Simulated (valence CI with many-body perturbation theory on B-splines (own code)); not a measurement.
## Energy levels of Lr XCVIII

Computed by relativistic CI+MBPT: four valence electrons over a frozen Dirac-Fock core [He], radial functions for each j: 9 s, 9 p, 8 d, 6 f, 3 g, 1 h, with the one-electron correlation potential Σ1, the two-electron term Σ2, the three-electron term Σ3, Breit, model QED; selected CI, second order for the rest, scaled by the run's own slope (own B-spline code, finite nucleus).

The last digits are not significant, and no measured levels were compared; by estimate large intervals hold to a few tenths of a per cent, small ones and those within an open d or f shell to about a per cent.

Levels 1 to 39 of 39, with energies above the lowest level, (2s^2 2p1/2^2) J=0. "Leading %" is the weight of the configuration and term that name the level; weights of strongly mixed levels are sums over their largest components and can fall short, so below about 35 % the name and the second component can differ from the true leading terms, or belong to a minority configuration. In the jj column 3d3/2^4 stands for four electrons in 3d with j = 3/2.

```
No.  Configuration  Term  J  E (× 10³ cm⁻¹)  Leading %                Leading jj    Second component      g
  1        2s2.2p2    3P  0            0.00         67      2s^2 2p1/2^2 (100 %)     33 % 2s2.2p2 1S       
  2        2s2.2p2    3P  1           57224        100  2s^2 2p1/2 2p3/2 (100 %)                      1.438
  3        2s2.2p2    1D  2           57330         66  2s^2 2p1/2 2p3/2 (100 %)     34 % 2s2.2p2 3P  1.086
  4         2s.2p3   3P°  2           61494         50  2s 2p1/2^2 2p3/2 (100 %)     23 % 2s.2p3 5S°  1.428
  5         2s.2p3   1P°  1           62652         32  2s 2p1/2^2 2p3/2 (100 %)     29 % 2s.2p3 3D°  1.097
  6        2s2.2p2    3P  2          115220         66       2s^2 2p3/2^2 (99 %)     34 % 2s2.2p2 1D  1.259
  7        2s2.2p2    1S  0          116070         67       2s^2 2p3/2^2 (99 %)     33 % 2s2.2p2 3P       
  8         2s.2p3   5S°  2          118490         51  2s 2p1/2 2p3/2^2 (100 %)     46 % 2s.2p3 3D°  1.514
  9         2s.2p3   3D°  3          118830        100  2s 2p1/2 2p3/2^2 (100 %)                      1.248
 10         2s.2p3   3P°  0          119870        100  2s 2p1/2 2p3/2^2 (100 %)                           
 11         2s.2p3   3S°  1          120140         54  2s 2p1/2 2p3/2^2 (100 %)     44 % 2s.2p3 3D°  1.277
 12         2s.2p3   1D°  2          120140         74  2s 2p1/2 2p3/2^2 (100 %)     21 % 2s.2p3 3D°  1.002
 13         2s.2p3   3P°  1          120210         65  2s 2p1/2 2p3/2^2 (100 %)     33 % 2s.2p3 1P°  1.226
 14            2p4    3P  2          124660         67    2p1/2^2 2p3/2^2 (99 %)         33 % 2p4 1D  1.263
 15            2p4    1S  0          125520         66    2p1/2^2 2p3/2^2 (99 %)         34 % 2p4 3P       
 16         2s.2p3   3P°  2          177310         50        2s 2p3/2^3 (100 %)     21 % 2s.2p3 5S°  1.411
 17         2s.2p3   1P°  1          178470         34        2s 2p3/2^3 (100 %)     27 % 2s.2p3 3D°  1.109
 18            2p4    3P  1          182330        100     2p1/2 2p3/2^3 (100 %)                      1.438
 19            2p4    1D  2          182440         67     2p1/2 2p3/2^3 (100 %)         33 % 2p4 3P  1.082
 20      2s2.2p.3s   3P°  0          192980        100     2s^2 2p1/2 3s (100 %)                           
 21      2s2.2p.3s   3P°  1          193010         67     2s^2 2p1/2 3s (100 %)  33 % 2s2.2p.3s 1P°  1.255
 22      2s2.2p.3p    3D  1          194150         74  2s^2 2p1/2 3p1/2 (100 %)   22 % 2s2.2p.3p 1P  0.587
 23      2s2.2p.3p    3P  0          194930         66   2s^2 2p1/2 3p1/2 (99 %)   33 % 2s2.2p.3p 1S       
 24      2s.2p2.3s    5P  1          197020         38     2s 2p1/2^2 3s (100 %)   33 % 2s.2p2.3s 3S  1.936
 25      2s.2p2.3s    3P  0          197600         66      2s 2p1/2^2 3s (99 %)   32 % 2s.2p2.3s 1S       
 26      2s.2p2.3p   3P°  1          198330         33  2s 2p1/2^2 3p1/2 (100 %)  19 % 2s.2p2.3p 5D°  1.267
 27      2s.2p2.3p   3P°  0          198370         55  2s 2p1/2^2 3p1/2 (100 %)  38 % 2s.2p2.3p 5D°       
 28      2s2.2p.3p    3D  2          211390         51  2s^2 2p1/2 3p3/2 (100 %)   33 % 2s2.2p.3p 1D  1.115
 29      2s2.2p.3p    3P  1          211410         50  2s^2 2p1/2 3p3/2 (100 %)   30 % 2s2.2p.3p 3S  1.489
 30      2s2.2p.3d   3F°  2          212180         75  2s^2 2p1/2 3d3/2 (100 %)  20 % 2s2.2p.3d 1D°  0.713
 31      2s2.2p.3d   3D°  1          212410         50  2s^2 2p1/2 3d3/2 (100 %)  33 % 2s2.2p.3d 1P°  0.821
 32      2s.2p2.3p   3P°  2          215420         37   2s 2p1/2^2 3p3/2 (96 %)  17 % 2s.2p2.3p 5P°  1.448
 33      2s.2p2.3p   3D°  1          215550         29  2s 2p1/2^2 3p3/2 (100 %)  22 % 2s.2p2.3p 1P°  1.148
 34      2s2.2p.3d   3F°  3          216080         45  2s^2 2p1/2 3d5/2 (100 %)  33 % 2s2.2p.3d 1F°  1.068
 35      2s2.2p.3d   3P°  2          216090         46   2s^2 2p1/2 3d5/2 (96 %)  34 % 2s2.2p.3d 3D°  1.281
 36      2s.2p2.3d    3D  1          216250         49  2s 2p1/2^2 3d3/2 (100 %)   32 % 2s.2p2.3d 5F  0.480
 37      2s.2p2.3d    3D  2          216280         30  2s 2p1/2^2 3d3/2 (100 %)   16 % 2s.2p2.3d 3F  1.058
 38      2s.2p2.3d    3D  3          220030         40  2s 2p1/2^2 3d5/2 (100 %)   15 % 2s.2p2.3d 5D  1.295
 39      2s.2p2.3d    3D  2          220220         27  2s 2p1/2^2 3d5/2 (100 %)   23 % 2s.2p2.3d 3F  1.043
```

The ionisation energy to 2s2.2p 2P°_1/2 of the next ion comes out as 41564 eV (NIST: 41600 ± 400 eV (theoretical)). All 39 levels together are meant to be complete up to 220910 × 10³ cm⁻¹.

Timing: the run behind this took 19 s of wall time on one thread of Arm Neoverse V1. The host was shared with other jobs.
